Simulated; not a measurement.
Species: neutral holmium. Configuration: [Xe] 4f11 6s2. Calculated with a radial shooting solver on a logarithmic mesh with Libxc functionals: scalar-relativistic Kohn-Sham, LDA (Slater exchange, VWN5 correlation), spin-unpolarised, spherical densities, point nucleus.

Normalised radial functions P(r) = r R(r), r in bohr:

| r | 5p | 4f | 6p |
|---|---|---|---|
| 0.003201 | 0.0078 | 0.0000 | 0.0017 |
| 0.005173 | 0.0174 | 0.0000 | 0.0038 |
| 0.008428 | 0.0381 | 0.0000 | 0.0083 |
| 0.01362 | 0.0776 | 0.0001 | 0.0170 |
| 0.02219 | 0.1424 | 0.0007 | 0.0312 |
| 0.03586 | 0.2087 | 0.0040 | 0.0457 |
| 0.05841 | 0.1880 | 0.0198 | 0.0411 |
| 0.0944 | -0.0348 | 0.0814 | -0.0077 |
| 0.1538 | -0.3054 | 0.2699 | -0.0668 |
| 0.2485 | -0.0643 | 0.6419 | -0.0133 |
| 0.4049 | 0.4573 | 1.0322 | 0.0997 |
| 0.6543 | 0.0189 | 1.0499 | -0.0029 |
| 1.066 | -0.8354 | 0.7098 | -0.1754 |
| 1.723 | -0.7751 | 0.3487 | -0.0572 |
| 2.806 | -0.2572 | 0.1286 | 0.2649 |
| 4.535 | -0.0295 | 0.0371 | 0.4523 |
| 7.387 | -0.0007 | 0.0066 | 0.3249 |
| 11.94 | 0.0000 | 0.0005 | 0.0981 |
| 19.45 | 0.0000 | 0.0000 | 0.0103 |

5p: eigenvalue -26.010 eV, 3 radial nodes at r = 0.0894, 0.262, 0.661 bohr, <r> = 1.52 bohr, 90 % of the charge inside 2.25 bohr. 4f: eigenvalue -3.367 eV, 0 radial nodes, <r> = 0.856 bohr, 90 % of the charge inside 1.50 bohr. 6p (empty): eigenvalue -1.194 eV, 4 radial nodes at r = 0.0894, 0.261, 0.650, 1.89 bohr, <r> = 5.80 bohr, 90 % of the charge inside 8.78 bohr.

The calculation behind this took 0.18 s of wall time on one thread (processor not recorded).
